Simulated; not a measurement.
Values are calculated unless marked as measured or tabulated.
Species: Cn X. Configuration: [Rn] 5f14 6d3 (not the ground configuration).

Level of theory: scalar-relativistic Kohn-Sham, PBEsol, spin-polarised, spherical densities, finite nucleus; open shells are filled with parallel spins first (spin-orbit coupling, left out, can overturn this in heavy ions); Fermi nuclear charge, rms radius 6.07 fm (estimated from 0.836 A^(1/3) + 0.57 fm) (a radial shooting solver on a logarithmic mesh with Libxc functionals).

Energy parts (hartree):
total: -46878.4053
kinetic: 62025.9864
electron-nucleus: -124433.3300
Hartree: 16196.4963
exchange-correlation: -667.5579

Orbitals (lengths in bohr, moments of r in powers of bohr; <r^-3> diverges for s and p1/2; r(90%) holds 90 % of the orbital's charge):
\begin{tabular}{lrrrrr}
orbital & occ. & eigenvalue (hartree) & <r^-3> & <r^4> & r(90%) \\ \hline
1s down & 1 & -7064.049 & - & 6.229e-08 & 0.0187 \\
1s up & 1 & -7064.049 & - & 6.229e-08 & 0.0187 \\
2s up & 1 & -1441.774 & - & 7.579e-06 & 0.0653 \\
2s down & 1 & -1441.767 & - & 7.579e-06 & 0.0653 \\
2p up & 3 & -1084.835 & 116100 & 9.216e-06 & 0.0685 \\
2p down & 3 & -1084.829 & 116100 & 9.216e-06 & 0.0685 \\
3s up & 1 & -389.7572 & - & 0.0002701 & 0.159 \\
3s down & 1 & -389.7543 & - & 0.0002701 & 0.159 \\
3p up & 3 & -294.5351 & 30550 & 0.0004016 & 0.176 \\
3p down & 3 & -294.5322 & 30550 & 0.0004016 & 0.176 \\
3d up & 5 & -236.6363 & 2681 & 0.0003246 & 0.167 \\
3d down & 5 & -236.6314 & 2681 & 0.0003246 & 0.167 \\
4s up & 1 & -114.5823 & - & 0.005042 & 0.328 \\
4s down & 1 & -114.5767 & - & 0.005042 & 0.328 \\
4p up & 3 & -83.76953 & 8868 & 0.008213 & 0.371 \\
4p down & 3 & -83.76448 & 8868 & 0.008212 & 0.371 \\
4d up & 5 & -61.74606 & 734.0 & 0.010000 & 0.392 \\
4d down & 5 & -61.74011 & 734.0 & 0.009998 & 0.392 \\
4f up & 7 & -41.29067 & 172.2 & 0.009089 & 0.384 \\
4f down & 7 & -41.28497 & 172.3 & 0.009087 & 0.384 \\
5s up & 1 & -33.16384 & - & 0.07280 & 0.636 \\
5s down & 1 & -33.15140 & - & 0.07281 & 0.636 \\
5p up & 3 & -22.89567 & 2539 & 0.1334 & 0.741 \\
5p down & 3 & -22.88451 & 2538 & 0.1334 & 0.741 \\
5d up & 5 & -14.87550 & 185.6 & 0.2284 & 0.851 \\
5d down & 5 & -14.86380 & 185.6 & 0.2275 & 0.850 \\
6s up & 1 & -9.81267 & - & 1.200 & 1.28 \\
6s down & 1 & -9.76344 & - & 1.178 & 1.28 \\
5f up & 7 & -7.53310 & 31.89 & 0.5290 & 1.05 \\
5f down & 7 & -7.51146 & 32.08 & 0.5170 & 1.05 \\
6p up & 3 & -6.95855 & 554.3 & 2.639 & 1.57 \\
6p down & 3 & -6.87084 & 566.1 & 2.591 & 1.56 \\
6d up & 3 & -4.68111 & 32.84 & 6.349 & 1.96 \\
6d down & 0 & -4.56798 & 33.29 & 6.379 & 1.96 \\
\end{tabular}

The highest occupied level is 6d up at -127.38 eV. Spin moment in Bohr magnetons: 3. The electron density at the nucleus is 4.047e+07 e/bohr^3 (large components only). The spin density at the nucleus is -208.3 e/bohr^3 (1s -1.9, 2s -16.0, 3s 5.7, 4s 8.7, 5s -0.2, 6s -204.7). Summed over all electrons, <r^2> = 33.37 bohr^2, which gives a Langevin (diamagnetic) susceptibility term of -26.4 x 10^-6 cm^3/mol. The density falls to 0.001 e/bohr^3 at r = 2.70 bohr.

Timing: the run behind this needed 0.54 s (wall time) on one thread (processor not recorded).
